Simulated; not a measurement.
The numbers below are computed, except where a source is named.
All-electron atom: Rn3+ in [Hg] 6p3. Level of theory: Dirac Kohn-Sham, PBE, spin-unpolarised, spherical densities, point nucleus; open shells are shared between the two j in proportion to 2j + 1 (a radial shooting solver on a logarithmic mesh with Libxc functionals).

Normalised radial functions P(r) = r R(r) (large component), r in bohr:

r	5p1/2	5d5/2
0.0009123	0.0152	0.0000
0.001428	0.0235	0.0000
0.002235	0.0372	0.0001
0.003498	0.0605	0.0003
0.005475	0.0997	0.0012
0.00857	0.1630	0.0041
0.01341	0.2532	0.0132
0.02099	0.3463	0.0398
0.03286	0.3531	0.1067
0.05143	0.1231	0.2371
0.07986	-0.3285	0.3825
0.125	-0.4783	0.3246
0.1956	0.2518	-0.1631
0.3062	0.7164	-0.5846
0.4793	-0.4387	-0.0301
0.7501	-1.3290	0.9386
1.174	-0.7006	0.9832
1.838	-0.1088	0.3951
2.876	-0.0038	0.0589
4.502	0.0000	0.0022
7.046	0.0000	0.0000

5p1/2: eigenvalue -183.00 eV, 3 radial nodes at r = 0.0587, 0.174, 0.421 bohr, <r> = 0.811 bohr, 90 % of the charge inside 1.16 bohr. 5d5/2: eigenvalue -75.331 eV, 2 radial nodes at r = 0.174, 0.486 bohr, <r> = 1.08 bohr, 90 % of the charge inside 1.60 bohr.

Time and hardware: the calculation behind this needed 0.21 s (wall time) on one thread (processor not recorded).
